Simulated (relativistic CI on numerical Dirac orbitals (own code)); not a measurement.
## Calculated levels, No⁵²⁺

These numbers are calculated, not measured: Dirac-Coulomb-Breit CI, separate exchange-only KLI orbitals for each configuration, model QED, unscaled Slater integrals (own radial code, finite nucleus).

Configuration list (outside the closed core [Ar] 3d10): 4s2 4p6 4d10 4f4, 4s2 4p6 4d10 4f3 5s, 4s2 4p5 4d10 4f5, 4s2 4p6 4d10 4f2 5s2, 4s 4p6 4d10 4f5, 4s2 4p6 4d10 4f2 5s 5p, 4s2 4p6 4d10 4f3 5d, 4s2 4p6 4d9 4f3 5s2, 4s2 4p6 4d10 4f2 5p2, 4s2 4p6 4d10 4f3 6s. Levels of other configurations are missing.

The lowest level is 4s2 4p6 4d10 4f4 3H_4, with 39 % of that term; Hund's rules for 4s2 4p6 4d10 4f4 give 5I with J = 4, of which the calculation keeps J, while another term leads.

```csv
No.,Configuration,Term,J,E (cm⁻¹),%,Next component (%),Landé g
1,4s2 4p6 4d10 4f4,3H,4,0,39,39 5I,0.773
2,4s2 4p6 4d10 4f4,3F,2,55424,38,17 3D,0.855
3,4s2 4p6 4d10 4f4,5I,5,173085,68,26 3H,0.940
4,4s2 4p6 4d10 4f4,3P,0,173248,59,29 5D,
5,4s2 4p6 4d10 4f4,5I,4,205298,35,19 3G,0.948
6,4s2 4p6 4d10 4f4,5F,1,218244,59,34 3D,0.260
7,4s2 4p6 4d10 4f4,3K,6,220525,43,29 5I,0.964
8,4s2 4p6 4d10 4f4,3L,7,228935,37,34 3K,0.981
9,4s2 4p6 4d10 4f4,3G,3,233169,46,23 5F,0.948
10,4s2 4p6 4d10 4f4,3M,8,234493,33,26 1L,0.993
11,4s2 4p6 4d10 4f4,5G,2,237192,40,16 3D,0.772
12,4s2 4p6 4d10 4f4,5G,3,244712,37,31 3F,1.065
13,4s2 4p6 4d10 4f4,3P,2,256221,30,21 5S,1.303
14,4s2 4p6 4d10 4f4,3I,5,276933,24,24 3G,1.047
15,4s2 4p6 4d10 4f4,3F,4,310369,28,23 1G,1.111
16,4s2 4p6 4d10 4f4,5D,1,335898,60,39 3P,1.492
17,4s2 4p6 4d10 4f4,5G,4,356133,23,19 3H,1.087
18,4s2 4p6 4d10 4f4,3H,6,361352,30,23 1I,1.049
19,4s2 4p6 4d10 4f4,5I,6,377656,55,29 3K,1.008
20,4s2 4p6 4d10 4f4,3G,5,384450,26,22 3H,1.117
21,4s2 4p6 4d10 4f4,5D,2,388380,37,15 3F,1.261
22,4s2 4p6 4d10 4f4,3F,3,388575,25,24 5D,1.145
23,4s2 4p6 4d10 4f4,5I,7,402757,49,34 3L,1.044
24,4s2 4p6 4d10 4f4,3M,8,414973,39,31 3K,1.058
25,4s2 4p6 4d10 4f4,3H,4,423554,27,20 5F,0.995
26,4s2 4p6 4d10 4f4,3G,5,427170,18,18 5I,1.069
27,4s2 4p6 4d10 4f4,5F,2,432348,57,33 1D,0.976
28,4s2 4p6 4d10 4f4,3G,3,435875,44,27 5F,0.956
29,4s2 4p6 4d10 4f4,3P,1,445844,62,25 5F,1.008
30,4s2 4p6 4d10 4f4,3M,9,450061,73,27 3L,1.030
```

Energies count from the lowest computed level.

The mean weight of the leading LS term, summed over parents, in these 30 levels is 41 %, and that of the leading jj configuration (from the same eigenvectors) 94 %, so jj coupling describes them better and the LS labels are nominal.

At this charge energies of transitions that change n are usually good to better than 1 %, and those within a shell (Δn = 0) to a few per cent.

LS names give the leading component of a level, which can be under half, so a name can repeat, a term be missing and a line seem to break the LS rules.

Timing: the run behind this needed 3 s (wall time) on one thread (processor not recorded).
